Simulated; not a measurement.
Mulliken charges of `[BH]1C=[CH][AlH]1` from PBE/def2-TZVPP (PBE0-D4/def2-TZVP geometry).

```json
{"atom": "B1", "x (Å)": "-0.989", "y (Å)": "0.706", "z (Å)": "-0.420", "charge (e)": "-0.095"}
{"atom": "C2", "x (Å)": "0.365", "y (Å)": "0.819", "z (Å)": "0.298", "charge (e)": "-0.045"}
{"atom": "C3", "x (Å)": "1.036", "y (Å)": "-0.356", "z (Å)": "0.065", "charge (e)": "-0.171"}
{"atom": "Al4", "x (Å)": "-0.639", "y (Å)": "-1.316", "z (Å)": "-0.152", "charge (e)": "0.216"}
{"atom": "H5", "x (Å)": "-1.570", "y (Å)": "1.593", "z (Å)": "-0.966", "charge (e)": "0.031"}
{"atom": "H6", "x (Å)": "0.838", "y (Å)": "1.703", "z (Å)": "0.734", "charge (e)": "0.080"}
{"atom": "H7", "x (Å)": "2.122", "y (Å)": "-0.418", "z (Å)": "0.130", "charge (e)": "0.080"}
{"atom": "H8", "x (Å)": "-1.071", "y (Å)": "-2.789", "z (Å)": "0.256", "charge (e)": "-0.096"}
```

Q: By hand: the dipole of these point charges (1 e Å = 4.8032 D).

A: Σ q r = (0.053, 0.093, -0.003) e Å, of length 0.107 e Å = 0.51 D.

Q: How does the dipole of the full density compare? (Estimate.)

A: Computed: (0.198, -0.002, 0.058) e Å, 0.99 D; the point charges give 0.52 times that, at 63° from its direction.

Point charges leave out the atoms' own dipoles, such as those of lone pairs, and Mulliken's split depends on the basis, so the two needn't agree.

Wall-clock times of runs on this molecule (8 atoms): PBE0-D4/def2-TZVPP single point, 1.4 s; PBE0-D4/def2-TZVP relaxation, 16 s; PBE0-D4/def2-TZVP vibrational analysis, 57 s. They ran on 2 threads of Intel Xeon Platinum 8581C. The hosts were shared, so the times are rough. The program was a development build.
